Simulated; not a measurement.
Born–Oppenheimer molecular dynamics of C3H11NOSi (17 atoms, charge 0, multiplicity 1). It starts from a relaxed structure.

Theory: UKS LDA/STO-3G.

| Property | Result |
| --- | --- |
| ensemble | NVT, Nosé–Hoover chain |
| time step | 0.5 fs |
| steps asked | 150 |
| set temperature | 200 K |
| thermostat | time constant 1 fs, chain length 1 |
| seed | 768044 |

Frames 2.5 fs apart, positions in Å, forces in eV/Å.

Velocities at 25.0 fs (Å/ps):

```
C 0.74 -0.27 0.56
N -0.81 0.13 4.11
C -0.29 -5.00 -4.63
O 1.35 -2.17 -0.03
Si 1.49 3.25 2.51
C -6.43 -1.75 -2.15
H -3.28 14.39 -7.73
H 12.91 -5.49 -1.67
H 12.26 17.11 -26.00
H 6.24 3.45 22.68
H -16.47 1.56 8.45
H 15.78 6.98 22.08
H -1.72 -24.38 3.23
H -11.93 -9.10 -40.57
H 13.68 6.52 -1.14
H -0.35 5.75 -15.89
H -7.62 9.07 -16.10
```

```xyz
17
Properties=species:S:1:pos:R:3:forces:R:3 time_fs=25.0 energy_less_start_eV=0.462 T=235
C 2.177 0.822 1.067 0.52 -0.20 1.42
N 0.691 0.598 0.911 0.05 0.10 -0.65
C 0.365 -0.741 0.263 0.46 0.43 0.00
O 1.237 -1.000 -0.905 -0.19 -0.23 0.49
Si -1.494 -0.771 -0.130 -0.66 0.71 -0.95
C -2.156 0.668 -1.163 0.16 1.00 1.30
H 2.848 0.716 0.159 -0.73 -0.48 0.60
H 2.365 1.865 1.448 -0.49 -0.56 -0.26
H 2.475 0.134 1.930 0.19 0.57 -1.34
H 0.391 1.320 0.192 -0.11 0.07 -0.10
H 0.510 -1.521 1.051 0.29 0.11 -0.04
H 1.459 -1.989 -0.712 0.21 0.02 -0.31
H -2.213 -0.892 1.096 -0.27 0.39 0.68
H -1.926 -1.941 -0.806 0.31 -0.96 -0.54
H -3.259 0.642 -1.239 0.31 -0.46 -0.39
H -1.689 0.912 -2.139 -0.20 -0.62 0.36
H -1.998 1.556 -0.522 0.16 0.12 -0.27
17
Properties=species:S:1:pos:R:3:forces:R:3 time_fs=27.5 energy_less_start_eV=0.462 T=167
C 2.179 0.822 1.070 -0.40 0.70 -0.54
N 0.689 0.598 0.918 0.31 -0.46 -0.16
C 0.366 -0.749 0.254 0.38 0.95 0.39
O 1.239 -1.005 -0.905 -0.19 -0.30 0.52
Si -1.492 -0.765 -0.126 -1.57 -0.84 -1.60
C -2.167 0.668 -1.165 1.53 1.23 0.91
H 2.821 0.730 0.158 -0.44 -0.51 0.14
H 2.376 1.843 1.440 -0.47 0.18 0.04
H 2.509 0.170 1.858 0.69 -1.04 0.62
H 0.397 1.334 0.227 -0.29 0.32 -0.51
H 0.486 -1.515 1.065 0.39 0.08 -0.23
H 1.497 -1.975 -0.677 0.29 -0.06 -0.36
H -2.222 -0.929 1.117 0.04 0.42 0.11
H -1.935 -1.970 -0.891 0.81 0.53 0.49
H -3.239 0.640 -1.253 -0.93 -0.55 -0.41
H -1.698 0.903 -2.154 -0.30 -0.77 0.67
H -2.008 1.577 -0.561 0.15 0.12 -0.09
17
Properties=species:S:1:pos:R:3:forces:R:3 time_fs=30.0 energy_less_start_eV=0.441 T=190
C 2.180 0.825 1.072 -1.21 -0.15 -0.29
N 0.689 0.596 0.927 -0.04 -0.02 -0.44
C 0.368 -0.755 0.244 0.26 1.31 0.60
O 1.241 -1.013 -0.901 -0.03 -0.37 0.28
Si -1.493 -0.758 -0.125 -1.90 -1.48 -1.38
C -2.173 0.674 -1.162 -0.14 0.50 1.48
H 2.757 0.713 0.165 0.41 -0.28 -1.20
H 2.358 1.827 1.432 -0.12 1.01 0.38
H 2.597 0.153 1.794 0.32 -1.04 1.00
H 0.388 1.369 0.243 0.06 -0.50 0.09
H 0.483 -1.501 1.067 0.40 -0.12 -0.18
H 1.567 -1.961 -0.657 0.18 0.10 -0.26
H -2.231 -0.948 1.154 0.43 0.41 -0.69
H -1.893 -1.977 -0.972 0.81 1.17 1.09
H -3.264 0.601 -1.299 0.15 -0.29 0.04
H -1.728 0.838 -2.132 0.47 -0.44 -0.65
H -2.012 1.613 -0.618 -0.04 0.17 0.11
17
Properties=species:S:1:pos:R:3:forces:R:3 time_fs=32.5 energy_less_start_eV=0.267 T=220
C 2.176 0.826 1.072 0.35 -0.92 0.32
N 0.689 0.594 0.931 -0.07 -0.21 -0.26
C 0.372 -0.753 0.240 0.19 1.20 0.72
O 1.243 -1.019 -0.898 0.05 -0.18 -0.05
Si -1.497 -0.756 -0.127 -1.13 -0.62 -0.93
C -2.178 0.680 -1.153 -0.46 0.13 0.63
H 2.726 0.689 0.122 0.00 0.12 -0.29
H 2.339 1.856 1.441 -0.04 -0.06 0.00
H 2.668 0.101 1.790 -0.84 0.58 -0.35
H 0.383 1.371 0.256 0.09 -0.45 0.08
H 0.500 -1.497 1.061 0.29 -0.17 -0.11
H 1.624 -1.946 -0.655 0.05 0.14 -0.06
H -2.218 -0.941 1.150 0.28 0.27 -0.52
H -1.825 -1.931 -0.979 0.38 0.43 0.65
H -3.275 0.560 -1.329 0.66 0.01 0.33
H -1.729 0.771 -2.143 0.37 -0.27 -0.23
H -2.016 1.645 -0.653 -0.15 0.01 0.05
17
Properties=species:S:1:pos:R:3:forces:R:3 time_fs=35.0 energy_less_start_eV=0.326 T=153
C 2.174 0.824 1.074 1.00 -0.50 -0.59
N 0.689 0.592 0.935 0.18 -0.86 0.31
C 0.376 -0.746 0.240 0.19 0.68 0.87
O 1.244 -1.026 -0.895 0.01 0.27 -0.47
Si -1.503 -0.755 -0.131 0.34 1.35 -0.22
C -2.184 0.687 -1.143 0.80 -0.24 -0.76
H 2.697 0.672 0.063 -0.44 0.44 1.02
H 2.318 1.882 1.451 0.06 -1.01 -0.36
H 2.693 0.078 1.771 -1.06 0.92 -0.50
H 0.382 1.351 0.272 -0.13 0.24 -0.39
H 0.533 -1.502 1.047 0.05 -0.06 -0.09
H 1.682 -1.924 -0.656 -0.04 0.04 0.22
H -2.190 -0.919 1.118 -0.27 0.01 0.34
H -1.739 -1.866 -0.951 -0.26 -1.31 -0.61
H -3.253 0.519 -1.340 -0.08 0.15 0.31
H -1.710 0.691 -2.164 -0.19 0.06 0.98
H -2.029 1.677 -0.684 -0.16 -0.19 -0.06
17
Properties=species:S:1:pos:R:3:forces:R:3 time_fs=37.5 energy_less_start_eV=0.342 T=254
C 2.177 0.818 1.072 -0.83 0.43 -1.90
N 0.689 0.585 0.940 -0.04 -0.45 0.23
C 0.381 -0.734 0.245 0.21 -0.06 0.79
O 1.246 -1.032 -0.894 -0.01 0.53 -0.79
Si -1.510 -0.751 -0.136 1.21 1.55 -0.10
C -2.187 0.693 -1.134 1.14 -0.85 -0.58
H 2.638 0.681 0.057 0.14 0.31 0.47
H 2.299 1.851 1.440 0.31 -0.09 -0.03
H 2.655 0.105 1.723 0.18 -0.71 0.97
H 0.374 1.339 0.267 -0.01 0.15 -0.16
H 0.575 -1.512 1.026 -0.23 0.10 0.01
H 1.746 -1.896 -0.643 -0.17 0.10 0.38
H -2.176 -0.892 1.103 -0.58 -0.21 0.82
H -1.655 -1.872 -0.954 -0.47 -1.35 -0.72
H -3.232 0.483 -1.332 -0.73 0.19 0.14
H -1.697 0.605 -2.128 -0.10 0.50 0.44
H -2.054 1.702 -0.723 -0.02 -0.15 0.02
17
Properties=species:S:1:pos:R:3:forces:R:3 time_fs=40.0 energy_less_start_eV=0.393 T=164
C 2.176 0.814 1.062 -1.67 -0.09 -0.82
N 0.689 0.577 0.945 -0.36 0.44 -0.14
C 0.387 -0.723 0.253 0.08 -0.59 0.39
O 1.248 -1.037 -0.895 -0.04 0.54 -0.79
Si -1.514 -0.744 -0.140 1.15 -0.21 0.02
C -2.186 0.695 -1.128 -0.17 -1.21 0.11
H 2.594 0.704 0.070 0.92 -0.05 -0.84
H 2.297 1.820 1.431 0.40 0.89 0.37
H 2.625 0.099 1.724 0.46 -0.83 0.90
H 0.367 1.334 0.255 0.16 -0.23 0.31
H 0.602 -1.517 1.008 -0.37 0.10 0.21
H 1.796 -1.864 -0.611 -0.24 0.23 0.36
H -2.191 -0.878 1.126 -0.23 -0.22 0.13
H -1.602 -1.940 -0.989 -0.45 0.30 0.35
H -3.244 0.461 -1.316 -0.05 0.35 0.11
H -1.688 0.550 -2.078 0.28 0.64 -0.81
H -2.078 1.718 -0.757 0.14 -0.06 0.15
17
Properties=species:S:1:pos:R:3:forces:R:3 time_fs=42.5 energy_less_start_eV=0.578 T=185
C 2.165 0.808 1.045 0.14 -0.86 1.48
N 0.687 0.568 0.952 -0.16 0.93 -0.12
C 0.396 -0.712 0.265 -0.40 -0.99 -0.33
O 1.250 -1.040 -0.901 -0.19 0.46 -0.34
Si -1.516 -0.736 -0.146 0.92 -1.88 0.92
C -2.184 0.691 -1.121 -0.84 -0.97 -0.41
H 2.597 0.732 0.038 0.68 -0.29 -0.23
H 2.322 1.832 1.440 0.08 -0.21 0.00
H 2.615 0.038 1.783 -0.51 1.19 -1.32
H 0.366 1.314 0.259 -0.05 0.03 0.22
H 0.610 -1.517 0.999 -0.36 -0.03 0.41
H 1.844 -1.806 -0.544 -0.14 0.24 0.12
H -2.226 -0.875 1.167 0.40 -0.12 -1.00
H -1.566 -2.013 -1.013 -0.47 1.60 1.09
H -3.266 0.457 -1.288 0.72 0.39 -0.04
H -1.661 0.526 -2.061 -0.12 0.70 -0.74
H -2.099 1.733 -0.792 0.29 -0.20 0.29
17
Properties=species:S:1:pos:R:3:forces:R:3 time_fs=45.0 energy_less_start_eV=0.574 T=284
C 2.154 0.798 1.033 1.30 0.23 0.62
N 0.684 0.563 0.959 0.21 1.00 0.07
C 0.402 -0.705 0.277 -1.01 -1.32 -0.81
O 1.251 -1.042 -0.908 -0.29 0.25 0.48
Si -1.515 -0.731 -0.150 1.22 -1.82 1.53
C -2.186 0.681 -1.115 0.46 -0.14 -1.48
H 2.639 0.745 -0.005 -0.24 -0.34 1.26
H 2.355 1.834 1.450 -0.28 -0.98 -0.35
H 2.578 0.035 1.776 -0.18 0.88 -1.24
H 0.362 1.297 0.276 -0.33 0.52 -0.13
H 0.596 -1.517 1.014 -0.26 0.04 0.26
H 1.888 -1.727 -0.464 0.00 0.25 -0.30
H -2.242 -0.879 1.154 0.46 -0.07 -1.00
H -1.556 -2.000 -0.976 -0.50 1.21 0.70
H -3.253 0.474 -1.260 -0.07 0.06 -0.34
H -1.641 0.543 -2.085 -0.85 0.62 0.29
H -2.104 1.736 -0.812 0.36 -0.39 0.43
17
Properties=species:S:1:pos:R:3:forces:R:3 time_fs=47.5 energy_less_start_eV=0.447 T=128
C 2.148 0.789 1.023 0.68 1.36 -0.90
N 0.682 0.562 0.965 0.09 1.33 -0.24
C 0.405 -0.705 0.285 -1.43 -1.37 -1.00
O 1.251 -1.043 -0.913 -0.37 0.11 1.20
Si -1.513 -0.729 -0.152 1.82 -0.28 1.64
C -2.186 0.671 -1.115 0.96 0.49 -1.49
H 2.670 0.741 0.008 -0.50 -0.33 1.01
H 2.372 1.795 1.445 -0.28 -0.23 -0.10
H 2.538 0.067 1.717 0.84 -0.98 0.52
H 0.344 1.302 0.288 -0.21 0.31 0.03
H 0.571 -1.515 1.040 -0.11 0.14 -0.03
H 1.929 -1.641 -0.403 0.13 0.19 -0.61
H -2.237 -0.887 1.097 -0.01 -0.08 -0.02
H -1.573 -1.934 -0.911 -0.52 -0.49 -0.47
H -3.244 0.494 -1.251 -0.69 -0.14 -0.41
H -1.660 0.589 -2.097 -0.74 0.27 0.27
H -2.091 1.722 -0.808 0.33 -0.28 0.59
17
Properties=species:S:1:pos:R:3:forces:R:3 time_fs=50.0 energy_less_start_eV=0.382 T=266
C 2.146 0.788 1.012 -0.22 -0.44 1.13
N 0.681 0.568 0.970 -0.29 1.36 -0.68
C 0.399 -0.711 0.286 -1.30 -0.84 -1.03
O 1.250 -1.043 -0.913 -0.75 0.28 1.26
Si -1.507 -0.729 -0.149 2.04 0.41 0.72
C -2.182 0.665 -1.123 -0.92 0.47 -0.30
H 2.669 0.715 0.075 0.44 -0.24 -1.41
H 2.371 1.750 1.437 0.06 1.16 0.48
H 2.552 0.041 1.691 0.44 -0.52 0.36
H 0.315 1.326 0.302 0.13 -0.21 0.35
H 0.543 -1.506 1.060 0.07 0.00 -0.12
H 1.974 -1.556 -0.389 0.38 -0.06 -0.42
H -2.233 -0.899 1.047 -0.51 -0.06 0.99
H -1.621 -1.907 -0.884 -0.43 -1.30 -0.97
H -3.272 0.504 -1.267 0.47 0.06 0.02
H -1.721 0.647 -2.097 0.23 -0.04 -0.97
H -2.058 1.691 -0.767 0.14 -0.03 0.56
17
Properties=species:S:1:pos:R:3:forces:R:3 time_fs=52.5 energy_less_start_eV=0.220 T=183
C 2.145 0.786 1.006 0.57 -1.03 2.00
N 0.679 0.577 0.971 -0.25 0.56 -0.54
C 0.389 -0.721 0.283 -0.78 -0.24 -0.81
O 1.246 -1.042 -0.908 -0.76 0.21 1.18
Si -1.498 -0.728 -0.146 1.12 -0.88 -0.25
C -2.181 0.662 -1.132 -0.88 0.67 -0.34
H 2.686 0.682 0.075 0.23 0.05 -1.32
H 2.371 1.758 1.448 0.07 0.50 0.15
H 2.584 -0.003 1.683 -0.34 0.60 -0.32
H 0.295 1.339 0.328 0.17 -0.08 0.10
H 0.521 -1.498 1.073 0.18 -0.13 -0.11
H 2.030 -1.483 -0.398 0.16 0.01 -0.29
H -2.252 -0.912 1.047 -0.26 0.11 0.73
H -1.682 -1.938 -0.902 -0.12 -0.26 -0.25
H -3.278 0.515 -1.280 0.60 0.12 0.32
H -1.767 0.696 -2.135 0.39 -0.11 -0.46
H -2.024 1.661 -0.705 -0.08 -0.09 0.21
```

Of the whole run (75 fs, mean temperature of the second half 200 K): The conserved energy stayed within 0.3 meV per atom of its start (net change 0.13 meV per atom), so the integration is sound. A run of 0.075 ps of so small a system gives no equilibrium averages. Limits of this set-up: minimal basis.

The run took 8.8 min on 1 thread of Arm Neoverse V1, on a shared host, peak memory 0.12 GiB.
